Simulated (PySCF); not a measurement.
An unknown gives this computed stick spectrum. Theory: PySCF 2.14.0, density-fitted response routines, TDDFT wB97X-D/def2-SVPD, vertical, gas phase, core orbitals frozen in the response. Geometries: PBE0-D3(BJ)/def2-SVP, one conformer each. Relativistic effects are left out although some hold elements past zinc.

| state | ν̃ (cm⁻¹) | f | main configurations (H = HOMO, L = LUMO) |
| --- | --- | --- | --- |
| S1 | 52360 | 0.010 | H→L (90%) |
| S2 | 57760 | 0.0034 | H-2→L (38%), H-1→L (31%), H-3→L (20%) |
| S3 | 59540 | 0.024 | H→L+3 (84%) |
| S4 | 61400 | 0.0057 | H→L+1 (49%), H→L+2 (14%) |
| S5 | 62440 | 0.0075 | H-1→L (26%), H-2→L (18%), H→L+1 (13%) |
| S6 | 63480 | 0.417 | H→L+2 (57%), H→L+1 (14%), H→L+5 (10%) |
| S7 | 64910 | 0.026 | H-3→L (21%), H-4→L (17%), H-5→L (12%) |
| S8 | 66090 | 0.112 | H→L+5 (41%), H→L+6 (12%), H→L+9 (8%) |
| S9 | 66900 | 0.021 | H-1→L+4 (38%), H-1→L+1 (15%), H→L+4 (14%) |
| S10 | 67740 | 0.024 | H-2→L+4 (16%), H-2→L+1 (13%), H-3→L (11%) |

Triplets computed (Tamm–Dancoff): 5.92, 6.50, 6.89, 7.14 eV.

Question: Which structure fits?
A. `[SiH3][SiH2]O[SiH2]C1CC1`
B. `CCCO[SiH2]Br`
C. `CCC(C)(C)CCO`
D. `CC(C)(COCC)C`

Answer: A. Its S1, at 6.49 eV, is the lowest among the candidates; the nearest of the others has S1 at 7.17 eV. S1 is HOMO→LUMO (90%). Löwdin shares by element: HOMO silicon 48% or more, oxygen 18%, hydrogen 6% or more (atoms not listed hold the other 28%); LUMO silicon 55%, oxygen 9% (atoms not listed hold the other 36%). At the same level the other candidates give, for their lowest levels:
- `CCCO[SiH2]Br`: 7.17 eV (f 0.030); 7.45 eV (f 0.036); 7.61 eV (f 0.005); 7.78 eV (f 0.013); 7.88 eV (f 0.021); T1 6.76 eV; HOMO -10.21, LUMO 1.66 eV
- `CCOCC(C)(C)C`: 7.50 eV (f 0.022); 8.17 eV (f 0.003); 8.30 eV (f 0.042); 8.50 eV (f 0.028); 8.80 eV (f 0.043); T1 7.42 eV; HOMO -9.26, LUMO 2.28 eV
- `CCC(C)(C)CCO`: 7.24 eV (f 0.008); 8.46 eV (f 0.018); 8.64 eV (f 0.008); 8.75 eV (f 0.014); 8.81 eV (f 0.029); T1 7.01 eV; HOMO -9.70, LUMO 2.16 eV

Conformer computed: `[SiH3:1][SiH2:2][O:3][SiH2:4][CH:5]1[CH2:6][CH2:7]1`: Si1–Si2–O3–Si4 180°, Si2–O3–Si4–C5 174°, O3–Si4–C5–C6 -152°.

Time and hardware: 4 timed runs behind this (TDDFT wB97X-D/def2-SVPD; inputs of 15 to 24 atoms) took 3.8 to 9.7 min of wall time each, on one thread (processor not recorded).
